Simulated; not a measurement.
Family: Si29H36 with surface Si-H replaced by Si-OH. Isolated molecules, 0 K electronic values unless said otherwise. Each species was relaxed from one start; no search for lower structures was made at this level.

All values below come from PBE0-D3(BJ)/def2-SVP // PBE-D3(BJ)/def2-SVP. All candidates: neutral, multiplicity 1.

The HOMO–LUMO gap is 5.11 eV and the HOMO is -7.01 eV. The LUMO is -1.90 eV.

### Question
Name which member has these values.
A) Si29H24(OH)12 nanodot, groups spread as far apart as possible
B) Si29H30(OH)6 nanodot, groups spread as far apart as possible
C) Si29H34(OH)2 nanodot, groups spread as far apart as possible
D) Si29H36 nanodot

### Answer
C, Si29H34(OH)2 nanodot, groups spread as far apart as possible. The others give Si29H36 nanodot: 5.35 eV, -7.17 eV, -1.82 eV; Si29H30(OH)6 nanodot, groups spread as far apart as possible: 4.73 eV, -6.80 eV, -2.07 eV; Si29H24(OH)12 nanodot, groups spread as far apart as possible: 4.00 eV, -6.62 eV, -2.62 eV
